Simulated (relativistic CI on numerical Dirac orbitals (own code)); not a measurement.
**Level scheme of Cm XVI**

Calculated at this level of theory: Dirac-Coulomb-Breit CI, KLI orbitals optimised for each configuration, QED by a radiative potential, unscaled Slater integrals (own radial code, finite nucleus).

CI space (outside the closed core [Xe] 4f14): 5d¹⁰5f6s², 5d¹⁰6s²6p, 5d¹⁰5f6s6p, 5d¹⁰5f³, 5d¹⁰5f²6s, 5d¹⁰6s6p², 5d¹⁰5f6s6d, 5d¹⁰5f²6p, 5d¹⁰6s²6d, 5d¹⁰6s²5g, 5d⁹5f²6s², 5d¹⁰5f6s6f, 5d¹⁰6s²7s, 5d¹⁰5f²6d, 5d¹⁰5f6p6d, 5d¹⁰6s²7p, 5d¹⁰6s²6f, 5d¹⁰5f6s6g, 5d¹⁰6s6p6f, 5d¹⁰6s6d², 5d¹⁰5f²7s, 5d¹⁰5f6s7s, 5d¹⁰5f6p7s, 5d¹⁰5f²5g, 5d¹⁰6s²7d, 5d¹⁰5f6p², 5d¹⁰6p³, 5d¹⁰6p²6d, 5d¹⁰5g6p², 5d¹⁰6s6p6d, 5d¹⁰6p6d², 5d¹⁰5f6d², 5d¹⁰6d³, 5d¹⁰5g6d², 5d¹⁰6s6p7s, 5d¹⁰6p²7s, 5d¹⁰6p6d7s, 5d¹⁰6s5g6p, 5d¹⁰5g6p6d, 5d¹⁰5f5g², 5d¹⁰5g²6p, 5d¹⁰5g²6d, 5d¹⁰5g³, 5d¹⁰5f6f², 5d¹⁰6p6f², 5d¹⁰6d6f², 5d¹⁰5g6f². Double excitations out of closed p, d and f shells are left out; levels of such configurations are missing from the list, as are those of other unlisted configurations, and high levels can miss mixing partners. Some configurations lack a partner that the ground configuration has and come out too high, among them 5d⁹5f²6s², 5d¹⁰6s²7p, 5d¹⁰6s²6f, 5d¹⁰6s²7d, 5d¹⁰6s²7s.

The lowest level is 5d¹⁰6s²6p ²P°1/2, with 99 % of that term; Hund's rules for 5d¹⁰6s²6p give ²P° with J = 1/2, in agreement.

```
No.  Configuration  Term     J  E (cm⁻¹)   %  Next component (%)  Lifetime (s)
  1      5d¹⁰6s²6p   ²P°   1/2         0  99                                  
  2      5d¹⁰5f6s²   ²F°   5/2     40693  99     1 5d¹⁰5f6p² ²F°              
  3      5d¹⁰5f6s²   ²F°   7/2     56301  99     1 5d¹⁰5f6p² ²F°      2.28e-02
  4      5d¹⁰6s²6p   ²P°   3/2    180218  99       1 5d¹⁰6p³ ²P°      1.56e-05
  5      5d¹⁰6s6p²    ⁴P   1/2    216476  61               26 ²S      2.05e-10
  6     5d¹⁰5f6s6p    ⁴G   5/2    226435  64               16 ⁴F      5.66e-09
  7     5d¹⁰5f6s6p    ⁴G   7/2    240051  54               23 ⁴F      7.58e-10
  8     5d¹⁰5f6s6p    ⁴F   3/2    244495  56               28 ²D      5.91e-10
  9     5d¹⁰5f6s6p    ⁴F   5/2    247672  25               24 ⁴D      4.74e-10
 10     5d¹⁰5f6s6p    ⁴D   7/2    247957  36               29 ²F      1.14e-09
 11     5d¹⁰5f6s6p    ⁴G   9/2    258637  33               31 ⁴F      5.55e-10
 12     5d¹⁰5f6s6p    ²F   5/2    266970  44               40 ²D      4.71e-10
 13     5d¹⁰5f6s6p    ²G   7/2    267496  44               20 ²F      4.16e-10
 14      5d¹⁰5f²6s    ⁴H   7/2    276453  90                4 ²G      5.29e-09
 15      5d¹⁰5f²6s    ⁴H   9/2    281322  83                9 ²H      3.30e-08
 16      5d¹⁰5f²6s    ⁴F   3/2    287039  89                7 ²D      6.07e-09
 17      5d¹⁰5f²6s    ⁴F   5/2    290457  85                7 ²D      1.64e-08
 18      5d¹⁰5f²6s    ⁴H  11/2    291009  96                4 ²H      2.36e-02
 19      5d¹⁰5f²6s    ⁴F   7/2    296621  92                4 ²G      2.89e-06
 20      5d¹⁰5f²6s    ⁴F   9/2    298193  40               30 ²G      8.76e-09
 21      5d¹⁰5f²6s    ⁴H  13/2    300618  96                4 ²I      3.80e-02
 22      5d¹⁰5f²6s    ²H   9/2    303900  65               30 ⁴F      5.31e-08
 23      5d¹⁰5f²6s    ²G   7/2    307688  69               16 ²F      2.91e-09
 24      5d¹⁰5f²6s    ²F   5/2    308891  51               23 ²D      1.16e-08
 25      5d¹⁰5f²6s    ²G   9/2    314889  59               28 ⁴F      9.42e-07
 26      5d¹⁰5f²6s    ⁴P   1/2    315519  93                4 ²S      3.73e-09
 27      5d¹⁰5f²6s    ⁴P   3/2    316417  65               27 ²D      9.43e-09
 28      5d¹⁰5f²6s    ²H  11/2    316895  76               22 ²I      2.25e-02
 29      5d¹⁰5f²6s    ⁴P   5/2    316896  45               37 ²F      6.95e-08
 30      5d¹⁰5f²6s    ²D   3/2    322531  50               31 ⁴P      4.69e-09
```

Energies count from the lowest computed level; ° marks odd parity; lifetimes are radiative, by E1, M1, E2, M2, E3 decay to levels of this space only; some are left blank where a channel outside the calculation adds to the decay or the decay crosses a small, uncertain gap.

The mean weight of the leading LS term, summed over parents, in these 30 levels is 69 %, and that of the leading jj configuration (from the same eigenvectors) 82 %, so jj coupling describes them better and the LS labels are nominal.

At this charge transitions that keep the count of f electrons are usually good to a few per cent. Levels and lines within the n = 5 or 6 shells can be off by up to 10 % or somewhat more, and those that change n by about 2 %, since core polarisation is missing. Levels that differ in their count of f electrons can be misplaced by several ten thousand cm⁻¹, since the correlation energy of f electrons is missing or only estimated; rates across such gaps can be off by orders of magnitude. The computed lowest level isn't the tabulated ground level, which NIST ASD gives as 5f 2F°5/2; for such ions that label comes from theory and may be the wrong one.

LS names give the leading component of a level, which can be under half, so a name can repeat, a term be missing and a line seem to break the LS rules.

Timing: the calculation behind this took 4.4 s of wall time on one thread of Intel Xeon 6975P-C (Granite Rapids). The host was shared with other jobs.
